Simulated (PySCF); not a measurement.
## Telling isomers of C$_{5}$H$_{9}$FO apart by NMR

Computed data (PySCF 2.14.0 with density-fitted response routines): PBE0/pcSseg-1 with gauge-including orbitals, structure optimised with GFN2-xTB. No relativistic terms, fast rotation and ring inversion assumed for equivalent nuclei, single conformer, no solvent model.

Scale: 1H, 13C vs TMS (reference shieldings calculated alike). Splittings of carbon signals by F and P are missing where no couplings were computed. Where no couplings were computed, multiplicities follow the n + 1 count of equivalent neighbours, and m marks all less simple cases (inequivalent or close neighbours, rings, F or P nearby). Shifts are as computed. Against solution values, carbons near 30 ppm lie about +3 ppm off and those near 130 ppm about +5 ppm. Of 1211 compounds with measured shifts, 218 miss one by over three times the rms of a fit or turn the order of signals round; such compounds aren't used in these exercises.

(1) Tabulate the signals of `CC(C)CC(=O)F`, `COC(F)=C(C)C`, `CC(C)(C)C(=O)F`, `C/C=C(/CF)OC` and their relative energies.

(2) What is the quickest way to tell COC(F)=C(C)C from CC(C)(C)C(=O)F?

(3) What is the quickest way to tell COC(F)=C(C)C from C/C=C(/CF)OC?

(4) What is the quickest way to tell CC(C)CC(=O)F from COC(F)=C(C)C?

Answers

(1) 
```json
{"SMILES": "CC(C)CC(=O)F", "carbon types": "1×C 1×CH 1×CH2 2×CH3", "δC": "172.8, 43.4, 28.0, 23.8", "δH": "2.34 (m, 2H), 2.00 (m, 1H), 1.03 (d, 6H)", "E rel. (kcal/mol)": "0.6"}
{"SMILES": "COC(F)=C(C)C", "carbon types": "2×C 3×CH3", "δC": "164.0, 91.7, 56.5, 17.8, 17.2", "δH": "3.85 (s, 3H), 1.72 (s, 3H), 1.68 (s, 3H)", "E rel. (kcal/mol)": "34.8"}
{"SMILES": "CC(C)(C)C(=O)F", "carbon types": "2×C 3×CH3", "δC": "177.6, 40.3, 28.1", "δH": "1.33 (s, 9H)", "E rel. (kcal/mol)": "0.0"}
{"SMILES": "C/C=C(/CF)OC", "carbon types": "1×C 1×CH 1×CH2 2×CH3", "δC": "158.5, 118.0, 84.7, 57.2, 13.2", "δH": "5.13 (m, 2H), 5.05 (m, 1H), 4.00 (s, 3H), 1.83 (d, 3H)", "E rel. (kcal/mol)": "43.7"}
```

Energies are electronic energies at PBE0/pcSseg-1 on these geometries, without zero-point or thermal terms, each for the one conformer computed, which needn't be the lowest.

(2) Count the carbon signals: 5 against 3. The first has a β carbon of an enol-ether or enamine type C=C (C) at 91.7 ppm, the second a quaternary sp3 carbon α to a carbonyl (C) at 40.3 ppm. Their most deshielded carbons lie at 164.0 and 177.6 ppm. In the proton spectra the most deshielded non-exchanging signals are 3.85 (s, 3H) and 1.33 (s, 9H).

(3) Both give the same number of carbon signals, but DEPT or the intensities differ. The first has a β carbon of an enol-ether or enamine type C=C (C) at 91.7 ppm, the second a β carbon of an enol-ether or enamine type C=C (CH) at 118.0 ppm. Their most deshielded carbons lie at 164.0 and 158.5 ppm. In the proton spectra the most deshielded non-exchanging signals are 3.85 (s, 3H) and 5.13 (m, 2H).

(4) Count the carbon signals: 4 against 5. The first has an sp3 CH2 α to a carbonyl at 43.4 ppm, the second a β carbon of an enol-ether or enamine type C=C (C) at 91.7 ppm. Their most deshielded carbons lie at 172.8 and 164.0 ppm. In the proton spectra the most deshielded non-exchanging signals are 2.34 (m, 2H) and 3.85 (s, 3H).

Run times: 4 timed runs behind this (PBE0/pcSseg-1 NMR shielding; inputs of 16 atoms) took 19 to 52 s of wall time each, on one thread of AMD EPYC 7R43 or Arm Neoverse V1 (where recorded). Some hosts were shared with other jobs.
